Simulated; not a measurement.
The numbers below are computed, except where a source is named.
Neutral neon, configuration [Ne].

Level of theory: Dirac Kohn-Sham, OLYP, spin-unpolarised, spherical densities, finite nucleus; Fermi nuclear charge, rms radius 3.0055 fm (a radial shooting solver on a logarithmic mesh with Libxc functionals).

Energy parts (eV):
total: -3513.085
kinetic: 3513.371
electron-nucleus: -8482.808
Hartree: 1796.517
exchange-correlation: -340.166

Orbitals (lengths in bohr, moments of r in powers of bohr):
| orbital | occ. | eigenvalue (eV) | <1/r> | <r^2> | <r^4> | <r> |
|---|---|---|---|---|---|---|
| 1s1/2 | 2 | -830.8637 | 9.633 | 0.03360 | 0.002949 | 0.1578 |
| 2s1/2 | 2 | -36.6687 | 1.641 | 0.9740 | 1.934 | 0.8934 |
| 2p1/2 | 2 | -13.4262 | 1.441 | 1.292 | 4.832 | 0.9778 |
| 2p3/2 | 4 | -13.3233 | 1.436 | 1.300 | 4.900 | 0.9809 |

The highest occupied level is 2p3/2 at -13.323 eV. The density falls to 0.001 e/bohr^3 at r = 2.99 bohr.

The run behind this needed 0.08 s of wall time on one thread (processor not recorded).
